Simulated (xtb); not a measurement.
xtb input (GFN2-xTB):

```bash
xtb mol.xyz --gfn 2 --sp --chrg 2 --uhf 1
```
mol.xyz:
```
3

Bi     0.20241205     0.09192565     0.07165577
F     -1.09530629     0.66388195    -1.26837122
F     -0.77138265    -1.51164069     0.60754579
```

Output:

```
-----------------------------------------------------------
     |                   =====================                   |
     |                           x T B                           |
     |                   =====================                   |
     |                         S. Grimme                         |
     |          Mulliken Center for Theoretical Chemistry        |
     |                    University of Bonn                     |
      -----------------------------------------------------------

   xtb is free software: you can redistribute it and/or modify it under
   the terms of the GNU Lesser General Public License as published by
   the Free Software Foundation, either version 3 of the License, or
   (at your option) any later version.

   xtb is distributed in the hope that it will be useful,
   but WITHOUT ANY WARRANTY; without even the implied warranty of
   MERCHANTABILITY or FITNESS FOR A PARTICULAR PURPOSE.  See the
   GNU Lesser General Public License for more details.

   Cite this work as:
   * C. Bannwarth, E. Caldeweyher, S. Ehlert, A. Hansen, P. Pracht,
     J. Seibert, S. Spicher, S. Grimme, WIREs Comput. Mol. Sci., 2020, 11,
     e01493. DOI: 10.1002/wcms.1493

   for GFN2-xTB:
   * C. Bannwarth, S. Ehlert and S. Grimme., J. Chem. Theory Comput., 2019,
     15, 1652-1671. DOI: 10.1021/acs.jctc.8b01176
   for GFN1-xTB:
   * S. Grimme, C. Bannwarth, P. Shushkov, J. Chem. Theory Comput., 2017,
     13, 1989-2009. DOI: 10.1021/acs.jctc.7b00118
   for GFN0-xTB:
   * P. Pracht, E. Caldeweyher, S. Ehlert, S. Grimme, ChemRxiv, 2019, preprint.
     DOI: 10.26434/chemrxiv.8326202.v1
   for GFN-FF:
   * S. Spicher and S. Grimme, Angew. Chem. Int. Ed., 2020, 59, 15665-15673.
     DOI: 10.1002/anie.202004239

   for ALPB and GBSA implicit solvation:
   * S. Ehlert, M. Stahn, S. Spicher, S. Grimme, J. Chem. Theory Comput.,
     2021, 17, 4250-4261. DOI: 10.1021/acs.jctc.1c00471

   for ddCOSMO and CPCM-X implicit solvation:
   * M. Stahn, S. Ehlert, S. Grimme, J. Phys. Chem. A,
     2023, XX, XXXX-XXXX. DOI: 10.1021/acs.jpca.3c04382

   for DFT-D4:
   * E. Caldeweyher, C. Bannwarth and S. Grimme, J. Chem. Phys., 2017,
     147, 034112. DOI: 10.1063/1.4993215
   * E. Caldeweyher, S. Ehlert, A. Hansen, H. Neugebauer, S. Spicher,
     C. Bannwarth and S. Grimme, J. Chem. Phys., 2019, 150, 154122.
     DOI: 10.1063/1.5090222
   * E. Caldeweyher, J.-M. Mewes, S. Ehlert and S. Grimme, Phys. Chem. Chem. Phys.
     2020, 22, 8499-8512. DOI: 10.1039/D0CP00502A

   for sTDA-xTB:
   * S. Grimme and C. Bannwarth, J. Chem. Phys., 2016, 145, 054103.
     DOI: 10.1063/1.4959605

   in the mass-spec context:
   * V. Asgeirsson, C. Bauer and S. Grimme, Chem. Sci., 2017, 8, 4879.
     DOI: 10.1039/c7sc00601b
   * J. Koopman and S. Grimme, ACS Omega 2019, 4, 12, 15120-15133.
     DOI: 10.1021/acsomega.9b02011

   for metadynamics refer to:
   * S. Grimme, J. Chem. Theory Comput., 2019, 155, 2847-2862
     DOI: 10.1021/acs.jctc.9b00143

   for SPH calculations refer to:
   * S. Spicher and S. Grimme, J. Chem. Theory Comput., 2021, 17, 1701-1714
     DOI: 10.1021/acs.jctc.0c01306

   for ONIOM refer to:
   * C. Plett, A. Katbashev, S. Ehlert, S. Grimme, M. Bursch,
     Phys. Chem. Chem. Phys., 2023, 25, 17860-17868. DOI: 10.1039/D3CP02178E

   for DIPRO refer to:
   * J. Kohn, N. Gildemeister, S. Grimme, D. Fazzi, A. Hansen,
     J. Chem. Phys., 2023, just accepted.

   for PTB refer to:
   * S. Grimme, M. Mueller, A. Hansen, J. Chem. Phys., 2023, 158, 124111.
     DOI: 10.1063/5.0137838

   with help from (in alphabetical order)
   P. Atkinson, C. Bannwarth, F. Bohle, G. Brandenburg, E. Caldeweyher
   M. Checinski, S. Dohm, S. Ehlert, S. Ehrlich, I. Gerasimov, C. Hölzer
   A. Katbashev, J. Kohn, J. Koopman, C. Lavigne, S. Lehtola, F. März, M. Müller,
   F. Musil, H. Neugebauer, J. Pisarek, C. Plett, P. Pracht, F. Pultar,
   J. Seibert, P. Shushkov, S. Spicher, M. Stahn, M. Steiner, T. Strunk,
   J. Stückrath, T. Rose, and J. Unsleber

   ID    Z sym.   atoms
    1   83 Bi     1
    2    9 F      2, 3

           -------------------------------------------------
          |                Calculation Setup                |
           -------------------------------------------------

           -------------------------------------------------
          |                 G F N 2 - x T B                 |
           -------------------------------------------------

        Reference                      10.1021/acs.jctc.8b01176
      * Hamiltonian:
        H0-scaling (s, p, d)           1.850000    2.230000    2.230000
        zeta-weighting                 0.500000
      * Dispersion:
        s8                             2.700000
        a1                             0.520000
        a2                             5.000000
        s9                             5.000000
      * Repulsion:
        kExp                           1.500000    1.000000
        rExp                           1.000000
      * Coulomb:
        alpha                          2.000000
        third order                    shell-resolved
        anisotropic                    true
        a3                             3.000000
        a5                             4.000000
        cn-shift                       1.200000
        cn-exp                         4.000000
        max-rad                        5.000000

          ...................................................
          :                      SETUP                      :
          :.................................................:
          :  # basis functions                  12          :
          :  # atomic orbitals                  12          :
          :  # shells                            6          :
          :  # electrons                        17          :
          :  max. iterations                   250          :
          :  Hamiltonian                  GFN2-xTB          :
          :  restarted?                      false          :
          :  GBSA solvation                  false          :
          :  PC potential                    false          :
          :  electronic temp.          300.0000000     K    :
          :  accuracy                    1.0000000          :
          :  -> integral cutoff          0.2500000E+02      :
          :  -> integral neglect         0.1000000E-07      :
          :  -> SCF convergence          0.1000000E-05 Eh   :
          :  -> wf. convergence          0.1000000E-03 e    :
          :  Broyden damping             0.4000000          :
          :  net charge                          2          :
          :  unpaired electrons                  1          :
          ...................................................

 iter      E             dE          RMSdq      gap      omega  full diag
   1     -9.6221749 -0.962217E+01  0.132E+01    1.04       0.0  T
   2    -10.4103374 -0.788162E+00  0.147E+01    7.05       1.0  T
   3    -10.4492600 -0.389227E-01  0.114E+01    5.58       1.0  T
   4    -10.4576018 -0.834178E-02  0.955E+00    5.09       1.0  T
   5    -10.4701597 -0.125579E-01  0.162E+00    3.47       1.0  T
   6    -10.4695933  0.566384E-03  0.121E+00    3.32       1.0  T
   7    -10.4701201 -0.526827E-03  0.648E-01    3.54       1.0  T
   8    -10.4702088 -0.886411E-04  0.115E-01    3.59       1.0  T
   9    -10.4701990  0.979876E-05  0.972E-02    3.58       1.0  T
  10    -10.4702147 -0.157282E-04  0.411E-02    3.57       1.4  T
  11    -10.4702148 -0.755425E-07  0.111E-02    3.56       5.2  T
  12    -10.4702148 -0.448931E-08  0.283E-03    3.56      20.4  T
  13    -10.4702148 -0.477288E-09  0.797E-04    3.56      72.4  T
  14    -10.4702148 -0.145352E-09  0.212E-04    3.56     272.4  T

   *** convergence criteria satisfied after 14 iterations ***

         #    Occupation            Energy/Eh            Energy/eV
      -------------------------------------------------------------
         1        2.0000           -1.9700409             -53.6075
       ...           ...                  ...                  ...
         3        2.0000           -1.3135446             -35.7434
         4        2.0000           -1.0758023             -29.2741
         5        2.0000           -1.0666120             -29.0240
         6        2.0000           -1.0644798             -28.9660
         7        1.9996           -1.0527960             -28.6480
         8        1.9992           -1.0522854             -28.6341
         9        1.0012           -1.0390608             -28.2743 (HOMO)
        10                         -0.9080879             -24.7103 (LUMO)
        11                         -0.6851225             -18.6431
        12                         -0.6661300             -18.1263
      -------------------------------------------------------------
                  HL-Gap            0.1309729 Eh            3.5640 eV
             Fermi-level           -1.0095143 Eh          -27.4703 eV

 SCC (total)                   0 d,  0 h,  0 min,  0.002 sec
 SCC setup                      ...        0 min,  0.000 sec (  3.462%)
 Dispersion                     ...        0 min,  0.000 sec (  0.797%)
 classical contributions        ...        0 min,  0.000 sec (  0.633%)
 integral evaluation            ...        0 min,  0.000 sec ( 11.859%)
 iterations                     ...        0 min,  0.001 sec ( 61.797%)
 molecular gradient             ...        0 min,  0.000 sec ( 18.028%)
 printout                       ...        0 min,  0.000 sec (  3.002%)

         :::::::::::::::::::::::::::::::::::::::::::::::::::::
         ::                     SUMMARY                     ::
         :::::::::::::::::::::::::::::::::::::::::::::::::::::
         :: total energy             -10.466081465337 Eh    ::
         :: gradient norm              0.048623856093 Eh/a0 ::
         :: HOMO-LUMO gap              3.563954542334 eV    ::
         ::.................................................::
         :: SCC energy               -10.470214758941 Eh    ::
         :: -> isotropic ES            0.654101163889 Eh    ::
         :: -> anisotropic ES          0.008788689882 Eh    ::
         :: -> anisotropic XC         -0.003129520270 Eh    ::
         :: -> dispersion             -0.000888143715 Eh    ::
         :: repulsion energy           0.004133293603 Eh    ::
         :: add. restraining           0.000000000000 Eh    ::
         :: total charge               2.000000000066 e     ::
         :::::::::::::::::::::::::::::::::::::::::::::::::::::

           -------------------------------------------------
          |                Property Printout                |
           -------------------------------------------------

    * Orbital Energies and Occupations

         #    Occupation            Energy/Eh            Energy/eV
      -------------------------------------------------------------
         1        2.0000           -1.9700409             -53.6075
         2        2.0000           -1.3405964             -36.4795
         3        2.0000           -1.3135446             -35.7434
         4        2.0000           -1.0758023             -29.2741
         5        2.0000           -1.0666120             -29.0240
         6        2.0000           -1.0644798             -28.9660
         7        1.9996           -1.0527960             -28.6480
         8        1.9992           -1.0522854             -28.6341
         9        1.0012           -1.0390608             -28.2743 (HOMO)
        10                         -0.9080879             -24.7103 (LUMO)
        11                         -0.6851225             -18.6431
        12                         -0.6661300             -18.1263
      -------------------------------------------------------------
                  HL-Gap            0.1309729 Eh            3.5640 eV
Note: The following floating-point exceptions are signalling: IEEE_UNDERFLOW_FLAG IEEE_DENORMAL
normal termination of xtb
             Fermi-level           -1.0095143 Eh          -27.4703 eV

     #   Z          covCN         q      C6AA      α(0)
     1  83 Bi       1.437     1.941   447.443    42.066
     2   9 F        0.719     0.030     9.124     3.567
     3   9 F        0.719     0.030     9.124     3.567

 Mol. C6AA /au·bohr⁶  :        715.747119
 Mol. C8AA /au·bohr⁸  :      73620.038778
 Mol. α(0) /au        :         49.200266

Wiberg/Mayer (AO) data.
largest (>0.10) Wiberg bond orders for each atom

 ---------------------------------------------------------------------------
     #   Z sym  total        # sym  WBO       # sym  WBO       # sym  WBO
 ---------------------------------------------------------------------------
     1  83 Bi   1.703 --     3 F    0.851     2 F    0.851
     2   9 F    1.282 --     1 Bi   0.851     3 F    0.430
     3   9 F    1.282 --     1 Bi   0.851     2 F    0.430
 ---------------------------------------------------------------------------

Topologies differ in total number of bonds
Writing topology from bond orders to xtbtopo.mol

molecular dipole:
                 x           y           z       tot (Debye)
 q only:        0.638       0.290       0.226
   full:        1.102       0.501       0.390       3.233
molecular quadrupole (traceless):
                xx          xy          yy          xz          yz          zz
 q only:        0.178       0.263      -0.013       0.297      -0.210      -0.165
  q+dip:        0.404       0.082      -0.306      -0.129       0.668      -0.098
   full:        0.426      -0.152      -0.452      -0.508       1.236       0.026

           -------------------------------------------------
          | TOTAL ENERGY              -10.466081465337 Eh   |
          | GRADIENT NORM               0.048623856093 Eh/α |
          | HOMO-LUMO GAP               3.563954542334 eV   |
           -------------------------------------------------

------------------------------------------------------------------------
------------------------------------------------------------------------
 total:
 SCF:
```
